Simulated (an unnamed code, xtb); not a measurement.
Relative energy of two structures of C4H10AlB

Structure X: a singlet given by its coordinates. Structure Y: a singlet given by its coordinates. Both are isolated molecules in the gas phase, relaxed with PBE-D3(BJ)/def2-SVP.

X (Å):

```yaml
atoms:
  - { symbol: C, position_ang: [-0.1289, -1.0927, -2.2214] }
  - { symbol: C, position_ang: [0.3891, -1.0611, -0.7832] }
  - { symbol: C, position_ang: [-0.2563, 0.0312, 0.0962] }
  - { symbol: C, position_ang: [-1.7788, -0.2060, 0.1721] }
  - { symbol: Al, position_ang: [-2.2932, -0.7953, -1.6408] }
  - { symbol: B, position_ang: [-1.0244, -2.0997, -2.8337] }
  - { symbol: H, position_ang: [-1.7509, -2.7509, -2.0144] }
  - { symbol: H, position_ang: [-1.3381, -2.1982, -4.0029] }
  - { symbol: H, position_ang: [0.3616, -0.3536, -2.8853] }
  - { symbol: H, position_ang: [0.2098, -2.0466, -0.2988] }
  - { symbol: H, position_ang: [1.4925, -0.9315, -0.8152] }
  - { symbol: H, position_ang: [-0.0501, 1.0275, -0.3554] }
  - { symbol: H, position_ang: [0.2207, 0.0431, 1.1011] }
  - { symbol: H, position_ang: [-2.0109, -1.0149, 0.9023] }
  - { symbol: H, position_ang: [-2.3425, 0.6858, 0.5175] }
  - { symbol: H, position_ang: [-3.6972, -0.6432, -2.3912] }
```

Close contacts (Å): C1–C2 1.53, C1–B6 1.48, C2–C3 1.54, C3–C4 1.54, C4–Al5 1.97, Al5–B6 2.18, C1–H9 1.11, C2–H10 1.11, C2–H11 1.11, C3–H12 1.11, C3–H13 1.11, C4–H14 1.11, C4–H15 1.11, Al5–H7 2.06, Al5–H16 1.60, B6–H7 1.27, B6–H8 1.21.

Y (Å):

```xyz
16

C    -1.5614    0.8878    0.6378
C    -1.2473    0.0560   -0.5372
C    -1.3480   -1.3185   -0.6009
C    -0.9462   -2.1535   -1.7758
Al    0.2133   -0.1074    1.0942
B    -1.0733    2.3031    0.8125
H    -1.3409    2.9333    1.8200
H    -0.3569    2.8071   -0.0401
H    -2.2509    0.4202    1.3684
H     1.6145    0.3107    0.4706
H    -0.0300   -1.1961    2.2295
H    -0.7528    0.5716   -1.3839
H    -1.8565   -1.8417    0.2318
H    -0.3923   -1.5636   -2.5322
H    -1.8432   -2.5889   -2.2686
H    -0.3158   -3.0132   -1.4678
```

Close contacts (Å): C1–C2 1.47, C1–Al5 2.09, C1–B6 1.51, C2–C3 1.38, C2–Al5 2.20, C3–C4 1.50, C1–H9 1.11, C2–H12 1.11, C3–H13 1.11, C4–H14 1.11, C4–H15 1.11, C4–H16 1.11, Al5–H10 1.59, Al5–H11 1.59, B6–H7 1.22, B6–H8 1.22.

Problem. Estimate E(Y) − E(X) at the level CCSD(T)/def2-SVP + ΔMP2/def2-TZVPP.

Solution. Calculated at CCSD(T)/def2-SVP + ΔMP2/def2-TZVPP: E(Y) − E(X) = +9.4 kcal/mol, so structure X lies lower.

The same difference at several levels:

```csv
level,geometry,E(Y) − E(X) (kcal/mol),departure from the last row (kcal/mol),"job, with rough time for the two"
PBE-D3(BJ)/def2-SVP,PBE-D3(BJ)/def2-SVP,+10.9,+1.5,"optimisation, 56 s"
HF/def2-SVP,PBE-D3(BJ)/def2-SVP,+2.8,−6.5,part of the CCSD(T) run
MP2/def2-SVP,PBE-D3(BJ)/def2-SVP,+10.6,+1.2,part of the CCSD(T) run
CCSD(T)/def2-SVP,PBE-D3(BJ)/def2-SVP,+10.1,+0.7,single point
CCSD(T)/def2-SVP + ΔMP2/def2-TZVPP,PBE-D3(BJ)/def2-SVP,+9.4,,"single point, 53 s"
```

None of the levels shown reverses the order. The largest departure from CCSD(T)/def2-SVP + ΔMP2/def2-TZVPP is that of HF/def2-SVP, 6.5 kcal/mol. Levels run at GFN2-xTB geometries aren't shown. The last row adds to CCSD(T) the change of the MP2 difference between the two basis sets, here −0.7 kcal/mol.

With thermal terms from frequencies at re-optimised GFN2-xTB minima (ideal gas, soft modes damped towards free rotors, one conformer each, 298.15 K, 1 atm): on the last row, ΔE + ΔZPE = +5.6, ΔH = +6.6, ΔG = +4.3 kcal/mol.

The correlated steps freeze 10 core orbitals. Codes used: unnamed code, xtb 6.7.1; the last row on 4 threads of Arm Neoverse V1 on a shared host.

Wall-clock times with 16 atoms in the input: unnamed code (10 runs), 0.16 to 36 s each. They ran on 4 threads of Arm Neoverse V1. The times give a sense of scale. The machines were shared, and the unnamed code was a development build.
